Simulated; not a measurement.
Input file:

```yaml
crystal:
  periodic: [false, false, false]
  atoms:
    - { symbol: Si, position_ang: [0.0, 0.0, 0.0] }
    - { symbol: H, position_ang: [0.0, 0.0, 1.81] }
    - { symbol: H, position_ang: [1.3768, 0.0, -0.4862] }
    - { symbol: F, position_ang: [-0.7489, 1.2974, -0.5295] }
    - { symbol: Cl, position_ang: [-1.0032, -1.7381, -0.7093] }
    - { symbol: O, position_ang: [0.7368, -1.7285, 0.6243] }
    - { symbol: Al, position_ang: [-0.0477, -3.3113, 0.4057] }
    - { symbol: H, position_ang: [0.7209, -4.4722, -0.2981] }
    - { symbol: H, position_ang: [-1.5037, -3.5377, 0.918] }
    - { symbol: H, position_ang: [0.3766, -0.8836, 1.7351] }
basis:
  gaussian: { orbitals: def2-SVP }
hamiltonian:
  xc: pbe0
  dispersion: d4
relax:
  f_tol: 0.15
  max_steps: 25
  restrain:
    - { distance: [0, 5], at: 1.68, k: 30.0 }
    - { distance: [9, 1], at: 0.66, k: 30.0 }
    - { distance: [0, 1], at: 2.66, k: 30.0 }
    - { distance: [9, 5], at: 2.21, k: 30.0 }
```

Launched with:

```bash
$ dft run input.yaml --threads 2 --pin off --max-ram 3072MiB --backend cpu --events-out ev --progress --plain --runs-dir out
```

Hardware: 2 threads of Intel(R) Xeon(R) Platinum 8375C CPU @ 2.90GHz (Ice Lake), on a shared host.

Problem. Roughly how long does this run take, and how much memory?

Solution. 56 s, with a peak of 0.27 GiB, for 15 ionic steps.
